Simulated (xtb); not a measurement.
xtb input (GFN1-xTB):

```bash
xtb mol.xyz --gfn 1 --sp --chrg -1 --uhf 0
```
mol.xyz:
```
4

I     -1.85979164     0.09530544     0.01461599
C     -0.00420179    -1.24815986     0.21982951
I      1.86058508     0.07601455    -0.02380418
H     -0.01684171    -1.59100025    -0.83200298
```

Output:

```
           -------------------------------------------------
          |                Calculation Setup                |
           -------------------------------------------------

           -------------------------------------------------
          |                 G F N 1 - x T B                 |
           -------------------------------------------------

        Reference                      10.1021/acs.jctc.7b00118
      * Hamiltonian:
        H0-scaling (s, p, d)           1.850000    2.250000    2.000000
        zeta-weighting                 0.000000
      * Dispersion:
        s8                             2.400000
        a1                             0.630000
        a2                             5.000000
        s9                             0.000000
      * Repulsion:
        kExp                           1.500000
        rExp                           1.000000
      * Coulomb:
        alpha                          2.000000
        third order                    atomic
        anisotropic                    false
      * Halogen bond correction:
        rad-scale                      1.300000
        damping                        0.440000

          ...................................................
          :                      SETUP                      :
          :.................................................:
          :  # basis functions                  26          :
          :  # atomic orbitals                  24          :
          :  # shells                           10          :
          :  # electrons                        20          :
          :  # halogen bonds                     0          :
          :  max. iterations                   250          :
          :  Hamiltonian                  GFN1-xTB          :
          :  restarted?                      false          :
          :  GBSA solvation                  false          :
          :  PC potential                    false          :
          :  electronic temp.          300.0000000     K    :
          :  accuracy                    1.0000000          :
          :  -> integral cutoff          0.2500000E+02      :
          :  -> integral neglect         0.1000000E-07      :
          :  -> SCF convergence          0.1000000E-05 Eh   :
          :  -> wf. convergence          0.2000000E-04 e    :
          :  Broyden damping             0.4000000          :
          :  net charge                         -1          :
          :  unpaired electrons                  0          :
          ...................................................

 iter      E             dE          RMSdq      gap      omega  full diag
   1    -10.4300326 -0.104300E+02  0.113E+01    2.31       0.0  T
   2    -10.6055789 -0.175546E+00  0.434E+00    2.63       1.0  T
   3    -10.6808176 -0.752387E-01  0.187E+00    2.95       1.0  T
   4    -10.6775757  0.324191E-02  0.107E+00    2.99       1.0  T
   5    -10.6809011 -0.332534E-02  0.133E-01    2.94       1.0  T
   6    -10.6809847 -0.835968E-04  0.243E-02    2.95       2.1  T
   7    -10.6809849 -0.250136E-06  0.175E-02    2.95       2.9  T
   8    -10.6809856 -0.732913E-06  0.621E-03    2.95       8.0  T
   9    -10.6809857 -0.105859E-06  0.106E-05    2.95    4719.5  T
  10    -10.6809857 -0.373035E-12  0.154E-06    2.95   32555.0  T

   *** convergence criteria satisfied after 10 iterations ***

         #    Occupation            Energy/Eh            Energy/eV
      -------------------------------------------------------------
         1        2.0000           -0.6078878             -16.5415
       ...           ...                  ...                  ...
         4        2.0000           -0.2148330              -5.8459
         5        2.0000           -0.2031894              -5.5291
         6        2.0000           -0.1732058              -4.7132
         7        2.0000           -0.1494683              -4.0672
         8        2.0000           -0.1435001              -3.9048
         9        2.0000           -0.1377470              -3.7483
        10        2.0000           -0.1060522              -2.8858 (HOMO)
        11                          0.0024180               0.0658 (LUMO)
        12                          0.0212943               0.5794
        13                          0.1681346               4.5752
        14                          0.1812384               4.9317
        15                          0.1871984               5.0939
       ...                                ...                  ...
        24                          0.5661727              15.4063
      -------------------------------------------------------------
                  HL-Gap            0.1084702 Eh            2.9516 eV
             Fermi-level           -0.0518171 Eh           -1.4100 eV

 SCC (total)                   0 d,  0 h,  0 min,  0.006 sec
 SCC setup                      ...        0 min,  0.000 sec (  1.893%)
 Dispersion                     ...        0 min,  0.000 sec (  1.104%)
 classical contributions        ...        0 min,  0.000 sec (  0.490%)
 integral evaluation            ...        0 min,  0.002 sec ( 26.893%)
 iterations                     ...        0 min,  0.002 sec ( 34.197%)
 molecular gradient             ...        0 min,  0.002 sec ( 32.014%)
 printout                       ...        0 min,  0.000 sec (  3.156%)

         :::::::::::::::::::::::::::::::::::::::::::::::::::::
         ::                     SUMMARY                     ::
         :::::::::::::::::::::::::::::::::::::::::::::::::::::
         :: total energy             -10.662995935130 Eh    ::
         :: gradient norm              0.046684551802 Eh/a0 ::
         :: HOMO-LUMO gap              2.951624269191 eV    ::
         ::.................................................::
         :: SCC energy               -10.680985741605 Eh    ::
         :: -> electrostatic           0.136381244024 Eh    ::
         :: repulsion energy           0.019524390390 Eh    ::
         :: dispersion energy         -0.001534583915 Eh    ::
         :: halogen bond corr.         0.000000000000 Eh    ::
         :: add. restraining           0.000000000000 Eh    ::
         :: total charge              -1.000000000000 e     ::
         :::::::::::::::::::::::::::::::::::::::::::::::::::::

           -------------------------------------------------
          |                Property Printout                |
           -------------------------------------------------

    * Orbital Energies and Occupations

         #    Occupation            Energy/Eh            Energy/eV
      -------------------------------------------------------------
         1        2.0000           -0.6078878             -16.5415
         2        2.0000           -0.6078431             -16.5403
         3        2.0000           -0.3167097              -8.6181
         4        2.0000           -0.2148330              -5.8459
         5        2.0000           -0.2031894              -5.5291
         6        2.0000           -0.1732058              -4.7132
         7        2.0000           -0.1494683              -4.0672
         8        2.0000           -0.1435001              -3.9048
         9        2.0000           -0.1377470              -3.7483
        10        2.0000           -0.1060522              -2.8858 (HOMO)
        11                          0.0024180               0.0658 (LUMO)
        12                          0.0212943               0.5794
        13                          0.1681346               4.5752
        14                          0.1812384               4.9317
        15                          0.1871984               5.0939
        16                          0.1908235               5.1926
Note: The following floating-point exceptions are signalling: IEEE_DENORMAL
normal termination of xtb
        17                          0.1936213               5.2687
        18                          0.2005374               5.4569
        19                          0.2060249               5.6062
        20                          0.2326017               6.3294
        21                          0.2471020               6.7240
       ...                                ...                  ...
        24                          0.5661727              15.4063
      -------------------------------------------------------------
                  HL-Gap            0.1084702 Eh            2.9516 eV
             Fermi-level           -0.0518171 Eh           -1.4100 eV

  Mulliken/CM5 charges         n(s)   n(p)   n(d)
     1I    -0.28937 -0.27783   1.997  5.235  0.058
     2C    -0.36065 -0.43478   1.437  2.923  0.000
     3I    -0.28937 -0.27783   1.997  5.235  0.058
     4H    -0.06061 -0.00956   1.061  0.000  0.000

Wiberg/Mayer (AO) data.
largest (>0.10) Wiberg bond orders for each atom

 ---------------------------------------------------------------------------
     #   Z sym  total        # sym  WBO       # sym  WBO       # sym  WBO
 ---------------------------------------------------------------------------
     1  53 I    1.097 --     2 C    1.010
     2   6 C    3.049 --     4 H    1.029     1 I    1.010     3 I    1.010
     3  53 I    1.097 --     2 C    1.010
     4   1 H    1.061 --     2 C    1.029
 ---------------------------------------------------------------------------

Topologies differ in total number of bonds
Writing topology from bond orders to xtbtopo.mol

 dipole moment from electron density (au)
     X       Y       Z
  -0.0005   1.3662  -0.7344  total (Debye):    3.942

           -------------------------------------------------
          | TOTAL ENERGY              -10.662995935130 Eh   |
          | GRADIENT NORM               0.046684551802 Eh/α |
          | HOMO-LUMO GAP               2.951624269191 eV   |
           -------------------------------------------------

------------------------------------------------------------------------
------------------------------------------------------------------------
 total:
 SCF:
```

It need not be the lowest isomer of its formula. Whether it binds its extra electron was not tested at this geometry.
